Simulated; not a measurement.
Species: Be. Configuration: [He] 2s2.

All-electron calculation, scalar-relativistic Kohn-Sham, exchange-only r2SCAN, spin-polarised, spherical densities, finite nucleus; meta-GGA in the generalised Kohn-Sham scheme; Fermi nuclear charge, rms radius 2.519 fm. Program: a radial shooting solver on a logarithmic mesh with Libxc functionals.

Energy parts (Ry):
| part | energy |
|---|---|
| total | -29.13833 |
| kinetic | 29.14935 |
| electron-nucleus | -67.25082 |
| Hartree | 14.27398 |
| exchange | -5.31084 |

Orbitals (lengths in bohr, moments of r in powers of bohr):
orbital  occ.  eigenvalue (Ry)   <r^2>
1s          2         -7.95599  0.2376
2s          2         -0.38510   8.462

The highest occupied level is 2s at -5.240 eV. For comparison, the ionisation energy in NIST's Atomic Spectra Database is 9.323 eV (measured). In exact Kohn-Sham theory the highest level is minus the ionisation energy, but local and semilocal functionals leave it too shallow, through self-interaction and a potential that decays too fast; potentials with the right tail come closer. The density falls to 0.001 e/bohr^3 at r = 4.17 bohr. The electron density at the nucleus is 35.88 e/bohr^3 (large components only). Summed over all electrons, <r^2> = 17.40 bohr^2, which gives a Langevin (diamagnetic) susceptibility term of -13.8 x 10^-6 cm^3/mol.

The calculation behind this took 0.06 s of wall time on one thread (processor not recorded).
